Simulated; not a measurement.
A set of 12 reactions (carbene extrusion), with CCSD(T)/CBS values in kJ/mol:

| reaction | ΔE |
| --- | --- |
| `[OH][GeH2][CH2][SiH](O)F` → `[CH2]` (triplet) + `[OH][GeH2][SiH](O)F` | 513.7 |
| `C[O][SnH2][F]` → `[CH2]` (triplet) + `[OH][SnH2][F]` | 376.7 |
| `N=C(O)CS` → `[CH2]` (triplet) + `N=C(O)S` | 444.1 |
| `CC[Te]C` → `C[Te]C` + `[CH2]` (triplet) | 434.0 |
| `C[SiH](O)O` → `[CH2]` (triplet) + `O[SiH2]O` | 487.0 |
| `CC[Te]C` → `[CH2]` (triplet) + `CC[TeH]` | 447.3 |
| `C[Si@H](O)N[Si@@H](O)F` → `[CH2]` (triplet) + `O[SiH2]N[SiH](O)F` | 491.9 |
| `CB[CH2][GaH2]` → `B[CH2][GaH2]` + `[CH2]` (triplet) | 483.7 |
| `FC[SiH2]CS` → `[CH]F` + `[SiH3]CS` | 382.0 |
| `CN[SiH2]CN` → `[CH2]` (triplet) + `CN[SiH2]N` | 321.0 |
| `C[Si]1(F)CS1` → `F[SiH]1CS1` + `[CH2]` (triplet) | 490.4 |
| `C[S][SnH]([F])[Cl]` → `[CH2]` (triplet) + `[F][SnH]([SH])[Cl]` | 427.1 |

Gas-phase electronic energies from the program, PBE0-D4/def2-TZVP geometries. CCSD(T)/CBS is the MP2 limit (def2-TZVPP, def2-QZVPP) plus CCSD(T) − MP2 in def2-TZVPP, frozen cores. This one scheme is used for every species. Functionals use def2-TZVPP. B3LYP here is the variant with VWN-RPA as its local correlation; programs differ in this. Triplets are unrestricted, without spin–orbit coupling. Elements past krypton have def2 core potentials. For Ga, Ge, Sn, Te outer-core shells are correlated without core-valence functions, which leaves a few kJ/mol of doubt a bond. Scalar relativity is left out up to krypton. Each species was taken in one conformer, which may not be the lowest.

**Question.** Give the mean, mean absolute and largest difference (level minus CCSD(T)/CBS, kJ/mol) for: PBE-D4, r2SCAN-D4, PBE0-D4, B3LYP-D4, ωB97M-V, PBE, PBE0, MP2/def2-TZVPP, CCSD/def2-TZVPP, CCSD(T)/def2-TZVPP, MP2/def2-QZVPP, SCS-MP2/def2-QZVPP, HF/CBS(def2), MP2/CBS(def2). (Best estimate.)

**Answer.** The program gave:
```json
{"level": "PBE-D4", "mean": "6.2", "mean absolute": "8.3", "largest": "17.8"}
{"level": "r2SCAN-D4", "mean": "-19.3", "mean absolute": "22.9", "largest": "-31.3"}
{"level": "PBE0-D4", "mean": "-0.9", "mean absolute": "5.6", "largest": "24.5"}
{"level": "B3LYP-D4", "mean": "-7.5", "mean absolute": "7.7", "largest": "-16.7"}
{"level": "ωB97M-V", "mean": "2.2", "mean absolute": "3.0", "largest": "5.8"}
{"level": "PBE", "mean": "-1.2", "mean absolute": "5.1", "largest": "-19.8"}
{"level": "PBE0", "mean": "-7.3", "mean absolute": "10.2", "largest": "-20.8"}
{"level": "MP2/def2-TZVPP", "mean": "3.2", "mean absolute": "3.8", "largest": "19.8"}
{"level": "CCSD/def2-TZVPP", "mean": "-22.5", "mean absolute": "22.5", "largest": "-28.6"}
{"level": "CCSD(T)/def2-TZVPP", "mean": "-11.6", "mean absolute": "11.6", "largest": "-15.7"}
{"level": "MP2/def2-QZVPP", "mean": "9.8", "mean absolute": "9.8", "largest": "24.2"}
{"level": "SCS-MP2/def2-QZVPP", "mean": "8.5", "mean absolute": "8.5", "largest": "11.4"}
{"level": "HF/CBS(def2)", "mean": "-143.0", "mean absolute": "143.0", "largest": "-157.1"}
{"level": "MP2/CBS(def2)", "mean": "14.8", "mean absolute": "14.8", "largest": "27.8"}
```

The largest T1 diagnostic in the set is 0.018, for `[CH]F` (customary mark 0.02).

CCSD(T)/CBS is a level of theory with its own doubt, and the functionals carry their triple-zeta basis error, so these figures describe this set and don't rank the functionals.

Wall-clock times of runs on species here (3 to 15 atoms): PBE-D4/def2-TZVPP single point (25 runs), 0.5 to 15 s each on 2 to 4 threads, plus one NVIDIA H100 GPU for 3 of the runs; B3LYP-D4/def2-TZVPP single point (25 runs), 0.66 to 17 s each on 2 to 4 threads, plus one NVIDIA H100 GPU for 3 of the runs; CCSD(T)/def2-QZVPP single point (2 runs), 5.5 to 8.5 s each on 2 threads; wB97M-V/def2-TZVPP single point (25 runs), 1.6 to 22 s each on 2 to 4 threads, plus one NVIDIA H100 GPU for 3 of the runs; PBE0-D4/def2-TZVP relaxation (25 runs), 2.4 to 76 s each on 2 to 4 threads, plus one NVIDIA H100 GPU for 3 of the runs; PBE0-D4/def2-TZVP vibrational analysis (17 runs), 1.9 s to 3.5 min each on 2 to 4 threads. They ran on various AMD EPYC, Arm Neoverse and Intel Xeon processors (where recorded). Some hosts and some GPUs were shared with other jobs. The program was a development build.
